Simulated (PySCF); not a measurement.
Species: C7H13P.
SMILES with atom numbers: `[CH2:1]=[CH:2][PH:3][CH:4]1[CH2:5][CH2:6][CH2:7][CH2:8]1`

Geometry (GFN2-xTB, Å), atoms numbered from 1 in this order:
```xyz
21
C7H13P angstrom
C      3.6960    0.2416    0.4971
C      2.6528    0.3656   -0.3078
P      1.4730   -0.9585   -0.6957
C     -0.0480   -0.2020    0.0876
C     -1.1599   -1.2367    0.2527
C     -2.4143   -0.3864    0.4562
C     -2.1731    0.9021   -0.3521
C     -0.7031    0.8584   -0.8005
H      3.8938   -0.6759    1.0284
H      4.3980    1.0453    0.6546
H      2.4842    1.2859   -0.8557
H      1.7964   -1.7555    0.4114
H      0.2144    0.2279    1.0613
H     -1.2449   -1.8262   -0.6633
H     -0.9776   -1.9194    1.0823
H     -2.5298   -0.1501    1.5149
H     -3.3127   -0.9094    0.1315
H     -2.8381    0.9584   -1.2131
H     -2.3612    1.7797    0.2659
H     -0.6374    0.5426   -1.8446
H     -0.2174    1.8295   -0.7118
```

Probes without a nucleus sit at each ring's centroid and 1 Å off its mean plane on both sides; NICS is minus the shielding there, NICSzz its component along the normal. Level: GIAO PBE0/pcSseg-1 (PySCF, non-relativistic, gas phase) on the GFN2-xTB geometry, one conformer.

Ring bond lengths (Å), with Mayer bond orders in brackets: C4–C5 1.528 (0.99), C5–C6 1.529 (1.04), C6–C7 1.540 (1.03), C7–C8 1.537 (1.04), C8–C4 1.530 (0.99).

Question: Give the NICS values of each ring in ppm.

Answer: 
```json
{"ring": "C4–C5–C6–C7–C8", "type": "5-membered carbocycle; formal bonds all single", "NICS(0)": "-5.5", "NICS(1), two faces": "-4.2 / -4.1", "NICS(1)zz, two faces": "-4.1 / -4.3", "rms pucker (Å)": "0.18", "centre to ring atoms, mean (Å)": "1.28"}
```

Question: What do they say, and how far can they be read as aromaticity?

Answer: 
- C4–C5–C6–C7–C8: mean NICS(1)zz -4.2 ppm, shielded. C4, C5, C6, C7, C8 have four or more neighbours, and the NICS criterion for π rings isn't applied.

Question: List the ring angles and the Hirshfeld charges of the ring atoms.

Answer: 
- C4–C5–C6–C7–C8: C4 102.7° (-0.066 e), C5 103.6° (-0.074 e), C6 105.5° (-0.068 e), C7 106.2° (-0.068 e), C8 105.1° (-0.074 e); sum 523.1° against 540° for a flat convex ring.

The run took about 1.7 min of CPU time (one thread, shared machine). This is the whole shielding run at PBE0/pcSseg-1, SCF included.
